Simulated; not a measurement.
Series: Si29H36 with surface Si-H replaced by Si-NH2. Isolated molecules, 0 K electronic values unless said otherwise. Each species was relaxed from one start; no search for lower structures was made at this level. All members: neutral, multiplicity 1. Level: PBE-D3(BJ)/def2-SVP.

| species | k (number of NH2 groups) | HOMO–LUMO gap (eV) |
|---|---|---|
| Si29H36 nanodot | 0 | withheld |
| Si29H35(NH2)1 nanodot, groups spread as far apart as possible | 1 | 3.26 |
| Si29H34(NH2)2 nanodot, groups spread as far apart as possible | 2 | 3.17 |
| Si29H32(NH2)4 nanodot, groups spread as far apart as possible | 4 | 3.18 |
| Si29H30(NH2)6 nanodot, groups spread as far apart as possible | 6 | 2.89 |
| Si29H27(NH2)9 nanodot, groups spread as far apart as possible | 9 | 2.76 |

Q: Fit HOMO–LUMO gap = a + b·x to the 5 complete rows by least squares, with x = k, the number of NH2 groups. Give a, b and the rms residual, and predict the withheld value.

A: Means of the 5 rows: x̄ = 4.4, ȳ = 3.052 eV. Σ(x − x̄)² = 41.2 and Σ(x − x̄)(y − ȳ) = -2.644, so b = -0.064 and a = ȳ − b·x̄ = 3.334 eV. The rms residual is 0.056 eV. At x = 0 the line gives 3.33 eV, outside the range of the fitted rows. The run for Si29H36 nanodot gave 3.78 eV, so the line is off by 0.45 eV, more than twice the rms residual.

Codes: unnamed code.
